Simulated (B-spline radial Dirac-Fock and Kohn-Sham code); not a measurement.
Elastic scattering of 14.2 keV electrons by neutral americium

Level of theory: relativistic (Dirac) partial waves in the static field of the Dirac-Fock atom with Furness-McCarthy exchange, without polarisation or absorption potentials; an atomic code on a B-spline grid.

Input file task.json (cfg lists n, l and occupation; rrms is the nuclear radius in fm):

```json
{"items": [{
  "Z": 95,
  "q": 0,
  "cfg": [[1, 0, 2], [2, 0, 2], [2, 1, 6], [3, 0, 2], [3, 1, 6], [3, 2, 10], [4, 0, 2], [4, 1, 6], [4, 2, 10], [4, 3, 14], [5, 0, 2], [5, 1, 6], [5, 2, 10], [5, 3, 7], [6, 0, 2], [6, 1, 6], [7, 0, 2]],
  "A": 243,
  "rrms": 5.9048,
  "do": "elastic",
  "energies": [[14200.0, 0]],
  "theta": [0, 10, 20, 30, 40, 50, 60, 70, 80, 90, 100, 110, 120, 130, 140, 150, 160, 170, 180]
}]}
```

Run with: `python xray2_run.py task.json out`

| θ (°) | dσ/dΩ (Å²/sr) | Sherman function |
| --- | --- | --- |
| 0 | 208 | 0.000 |
| 10 | 0.782 | 0.001 |
| 20 | 0.0994 | 0.009 |
| 30 | 0.0310 | -0.006 |
| 40 | 0.0142 | -0.046 |
| 50 | 0.00789 | -0.046 |
| 60 | 0.00484 | 0.034 |
| 70 | 0.00310 | 0.161 |
| 80 | 0.00203 | 0.258 |
| 90 | 0.00140 | 0.226 |
| 100 | 0.00112 | 0.006 |
| 110 | 0.00110 | -0.269 |
| 120 | 0.00130 | -0.401 |
| 130 | 0.00163 | -0.390 |
| 140 | 0.00202 | -0.318 |
| 150 | 0.00240 | -0.232 |
| 160 | 0.00271 | -0.149 |
| 170 | 0.00292 | -0.073 |
| 180 | 0.00299 | 0.000 |

The total elastic cross section is 0.978 Å², the first transport cross section 0.0351 Å² and the second, weighted with (3/2) sin²θ, 0.0559 Å². The mean deflection is ⟨1 − cos θ⟩ = 0.0358, and 1.0 % of the collisions scatter beyond 90°.

On this grid of angles the cross section has a minimum near 110°.

Values without a named source are computed, but for edge energies of neutral atoms, which are taken from tables.
